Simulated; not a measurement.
Final energies of W(O)2(OH) ([O]=[W](=[O])[OH]) in kcal/mol relative to the state "doublet", each level at its own relaxed geometry (unnamed code in def2-TZVP with def2 ECPs; the program runs unrestricted). A few starts can't show that the lowest structure is among them.

The multiplicity alone is fixed; the levels may sit in different spatial states of the open shells.

The structure taken as zero, at PBE0/def2-TZVP with def2 ECPs:

```xyz
5

W      0.1607    -0.5743     0.1491
O      1.8351    -0.5315    -0.1699
O     -0.1662    -1.1041     1.7373
O     -0.9911     0.7202    -0.5827
H     -0.8384     1.4897    -1.1338
```
Charge 0, spin multiplicity 2.

Some of these ends are very flat (a mode under 20 cm⁻¹), so their symmetry is not resolved and earns no star.

| state | ends at PBE0 as | r2SCAN | B3LYP (VWN5) | PBE0 |
|---|---|---|---|---|
| quartet | bonds of the start, trigonal planar (Cs) | 74.8 | 73.2 | … |
| doublet | bonds of the start, pyramidal, angles summing to 350° (C1) | 0.0 | 0.0 | 0.0 |

Question: Estimate the withheld PBE0 energies.

Answer: 
- quartet, PBE0: 72.3

Spin–orbit coupling is left out, which matters for heavy atoms.
